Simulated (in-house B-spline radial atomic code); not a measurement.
Response and correlation of Lr LXXII (Lr71+)

Closed shell [Ar] 3d10 4s2 (4p1/2)2. Computed with an all-electron radial atomic-structure program (B-spline basis): Dirac-Hartree-Fock, relativistic RPA (time-dependent Dirac-Hartree-Fock) for the response and second-order many-body perturbation theory for correlation, no-pair Dirac-Coulomb Hamiltonian, finite nucleus.

The shells are closed in jj coupling only; the real ground state mixes other jj configurations.

Command:
```bash
python run_mb.py task.json out
```
Settings (nuclear radius in fm, box in bohr, cutoff in hartree; a minus after a letter marks j = l - 1/2):
```
basis_form          2
Z                   103
core_configuration  [Ar] 3d10 4s2 4p-2
rms_radius          5.94651
mass_number         266
speed_of_light      137.036
box_radius          1.47
lmax                7
intervals           54
virtual_cutoff      265225.0
```

Run time, properties included: 5.1 s on 1 thread of Arm Neoverse V1, on a shared host.

```tsv
multipole (bohr³, bohr⁵, bohr⁷)	uncoupled	coupled RPA
dipole	0.0036376	0.0035531
quadrupole	0.00020489	0.00021734
octupole	1.0105e-05	?
```

(1) What is the coupled octupole polarisability?

(2) Which subshells carry the dipole polarisability?

(3) What does the dipole shielding factor come to?

Dipole polarisability at imaginary frequency:

```tsv
u (Eh)	α(iu) (bohr³)
0	0.003553
12.2	0.00314
30.5	0.002031
61.1	0.001054
91.6	0.0006882
122	0.0005085
183	0.0003237
244	0.0002265
305	0.000167
428	0.0001006
611	5.63e-05
916	2.788e-05
1220	1.663e-05
1830	7.85e-06
3050	2.971e-06
6110	7.689e-07
```

(4) What dispersion coefficients follow for two such ions (the dispersion part alone)?

Lowest J = 1 odd-parity excitations:

```json
{"energy (eV)": "789.71", "oscillator strength": "0.811", "leading channel": "4s1/2 → p3/2", "weight": "0.943"}
{"energy (eV)": "876.79", "oscillator strength": "2.2", "leading channel": "4p1/2 → d3/2", "weight": "0.951"}
{"energy (eV)": "2293", "oscillator strength": "0.133", "leading channel": "4p1/2 → s1/2", "weight": "0.999"}
{"energy (eV)": "2567.2", "oscillator strength": "0.266", "leading channel": "4s1/2 → p1/2", "weight": "0.998"}
{"energy (eV)": "2795.1", "oscillator strength": "0.147", "leading channel": "4p1/2 → d3/2", "weight": "0.998"}
{"energy (eV)": "2850.9", "oscillator strength": "0.0561", "leading channel": "4s1/2 → p3/2", "weight": "0.999"}
{"energy (eV)": "3518.6", "oscillator strength": "0.0321", "leading channel": "4p1/2 → s1/2", "weight": "1.0"}
{"energy (eV)": "3751.9", "oscillator strength": "0.0924", "leading channel": "4s1/2 → p1/2", "weight": "0.98"}
```

Second-order correlation energy by the highest angular momentum of the excited pair (hartree): s -0.04486, p -0.3031, d -0.6008, f -0.734, g -0.2234, h -0.0932, i -0.04168, k -0.02093.

(5) What is the second-order correlation energy at the partial-wave limit?

Answers

(1) 1.0583e-05 atomic units, +5 % against the uncoupled value.

(2) 4s1/2 49.0 %, 4p1/2 42.2 %, 3d5/2 4.6 %.

(3) The dipole shielding factor is 0.310, against the exact N/Z = 32/103 = 0.311 of the non-relativistic theorem.

(4) C6 = (3/π)∫α(iu)²du = 0.0003684 hartree·bohr⁶ and C8 = 0.0001147 hartree·bohr⁸.

(5) The listed waves sum to -2.0619 hartree; extrapolating the increments as (l + 1/2)⁻⁴ gives -2.1047 hartree, -1.79 eV per electron.
